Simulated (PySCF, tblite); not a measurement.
Isomers of C5H15NSSi. Level: GFN2-xTB in tblite, geometry and Hessian alike; calculated harmonic values, unscaled, isolated species. The method is semi-empirical: single wavenumbers can be off by several per cent or more. Modes of hydrogen on silicon and sulfur can be 10 to 20 % off. One conformer each.

Electronic energies: PBE0/pcSseg-1 single points on the GFN2-xTB geometries (PySCF, gas phase).

```csv
SMILES,"electronic energy, lowest = 0 (kcal/mol)"
CC(C)CN(C)[SiH2]S,8.8
CC(C)[C@H](C)N[SiH2]S,0.0
CS[SiH2]C(C)(C)CN,16.8
CCN[SiH2]SC(C)C,3.3
CS[SiH2]CCN(C)C,25.7
```

Task: How do GFN2-xTB zero-point energies change the relative energies?

Result: 
| SMILES | ZPE (kcal/mol) | of it from modes above 1550 cm⁻¹ | electronic (kcal/mol) | with ZPE, lowest = 0 (kcal/mol) | lowest mode (cm⁻¹) | rings |
| --- | --- | --- | --- | --- | --- | --- |
| CC(C)[C@H](C)N[SiH2]S | 119.6 | 62.3 | 0.0 | 0.0 | 37 | 0 |
| CCN[SiH2]SC(C)C | 121.0 | 62.9 | 3.3 | 4.7 | 18 | 0 |
| CC(C)CN(C)[SiH2]S | 119.6 | 61.3 | 8.8 | 8.9 | 43 | 0 |
| CS[SiH2]C(C)(C)CN | 120.6 | 65.6 | 16.8 | 17.8 | 44 | 0 |
| CS[SiH2]CCN(C)C | 119.9 | 61.6 | 25.7 | 26.0 | 31 | 0 |

The zero-point energies span 1.4 kcal/mol, from `CC(C)[C@H](C)N[SiH2]S` to `CCN[SiH2]SC(C)C`. The order is unchanged.

Task: And how do the electronic energies of GFN2-xTB itself compare?

Result: `CC(C)[C@H](C)N[SiH2]S` 0.0; `CCN[SiH2]SC(C)C` 6.8; `CC(C)CN(C)[SiH2]S` 2.9; `CS[SiH2]C(C)(C)CN` 35.7; `CS[SiH2]CCN(C)C` 33.5 kcal/mol, lowest = 0. Against the energies above, taken from the same isomer `CC(C)[C@H](C)N[SiH2]S`, the largest difference is 18.9 kcal/mol.

Task: What do entropy and thermal enthalpy add at 298.15 K and 1 bar (rigid rotor, harmonic oscillator, one conformer each)?

Result: 
| SMILES | point group | symmetry number | S (cal/(mol K)) | H − H(0) (kcal/mol) | ZPE + H − H(0) − TS (kcal/mol) |
| --- | --- | --- | --- | --- | --- |
| CC(C)[C@H](C)N[SiH2]S | C1 | 1 | 112.1 | 8.55 | 94.7 |
| CC(C)CN(C)[SiH2]S | C1 | 1 | 110.9 | 8.48 | 95.0 |
| CS[SiH2]C(C)(C)CN | C1 | 1 | 111.9 | 8.66 | 95.9 |
| CS[SiH2]CCN(C)C | C1 | 1 | 114.4 | 8.59 | 94.4 |

Not tabulated: `CCN[SiH2]SC(C)C` (lowest mode only 18 cm⁻¹).

Wall times with 23 atoms in the input: PBE0/pcSseg-1 NMR shielding in PySCF (5 runs), 68 s to 2.1 min each. They ran on one thread of various Arm Neoverse and Intel Xeon processors. The times give a sense of scale. The hosts were shared with other jobs.
